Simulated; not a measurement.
Species: H₂OSSi, SMILES `O[Si]S` (charge 0, multiplicity 3).

Question: Give a relaxed geometry from PBE0-D3(BJ)/def2-TZVP.

Answer: Several could match; the one computed here: the end point of this relaxation (other conformers can exist; outside a Z-matrix the atoms follow the SMILES, hydrogens last).
Bonded distances (Å): O1–Si2 1.655, O1–H4 0.961, Si2–S3 2.118, S3–H5 1.350. Bond angles (°): Si2–O1–H4 116.0, O1–Si2–S3 122.4, Si2–S3–H5 99.2.
